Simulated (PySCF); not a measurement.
# How methods differ on the ionisation energy of Ra⁵⁰⁺

Ra⁵⁰⁺ [Kr] 4d2 [4d3/2^2, M_J = 2] → Ra⁵¹⁺ [Kr] 4d1 [4d3/2^1, M_J = 3/2], as a difference of total energies. All numbers are calculated (PySCF 2.14, the two-component X2C-1e Hamiltonian, in an uncontracted even-tempered set (16 s from 7.4 bohr⁻², ratio 2.8; 14 p from 9.6 bohr⁻², ratio 2.8; 9 d from 9.6 bohr⁻², ratio 2.8; 3 f from 35 bohr⁻², ratio 3)). Correlated levels: [Ar] 3d10 frozen; the 90 highest virtual spinors dropped. "Screened" scales the spin-orbit matrix elements by Boettger's factors to mimic the two-electron term; Breit and QED terms are absent.

```
                    method  ionisation energy (eV)
           GHF (spin-free)                  2781.5
          GMP2 (spin-free)                  2781.3
 GHF (screened spin-orbit)                  2807.8
GMP2 (screened spin-orbit)                  2807.7
```

Breit and QED terms and the two-electron picture change are absent.

The spin-free rows relax to the high-spin LS determinant and lack the spin-orbit shift.

The labels give the starting determinants; with spin-orbit coupling the two ends relaxed to ⟨J²⟩ = 6.01, ⟨L²⟩ = 10.19, ⟨S²⟩ = 1.65 and ⟨J²⟩ = 3.75, ⟨L²⟩ = 6.18, ⟨S²⟩ = 0.93.

For comparison: 2806 ± 4 eV (theoretical estimate listed by NIST; NIST Atomic Spectra Database, ionization energies).
